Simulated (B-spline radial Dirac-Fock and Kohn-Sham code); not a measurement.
**The free bohrium atom: differential elastic cross section for electrons at 3.31 keV**

Level of theory: relativistic (Dirac) partial waves in the static field of the Dirac-Fock atom with Furness-McCarthy exchange, without polarisation or absorption potentials; a radial B-spline solver.

```
θ (°)  dσ/dΩ (Å²/sr)  Sherman function
    5           16.2            -0.001
   10           2.58            -0.001
   15          0.794             0.006
   20          0.370             0.019
   25          0.209             0.021
   30          0.129            -0.001
   35         0.0842            -0.045
   40         0.0591            -0.089
   45         0.0451            -0.094
   50         0.0370            -0.043
   55         0.0313             0.047
   60         0.0264             0.144
   65         0.0214             0.223
   70         0.0164             0.260
   75         0.0118             0.218
   80        0.00844             0.040
   85        0.00686            -0.264
   90        0.00738            -0.448
   95        0.00975            -0.393
  100         0.0132            -0.253
  105         0.0166            -0.122
  110         0.0187            -0.015
  115         0.0185             0.078
  120         0.0157             0.172
  125         0.0109             0.292
  130        0.00549             0.498
  135        0.00159             0.895
  140        0.00141            -0.363
  145        0.00673            -0.402
  150         0.0184            -0.257
  155         0.0359            -0.173
  160         0.0572            -0.118
  165         0.0794            -0.080
  170         0.0988            -0.049
  175          0.112            -0.024
```

The total elastic cross section is 1.94 Å², the first transport cross section 0.262 Å² and the second, weighted with (3/2) sin²θ, 0.281 Å². The mean deflection is ⟨1 − cos θ⟩ = 0.135, and 5.7 % of the collisions scatter beyond 90°.

On this grid of angles the cross section has minima near 85°, 140°.

Values without a named source are computed, but for edge energies of neutral atoms, which are taken from tables.
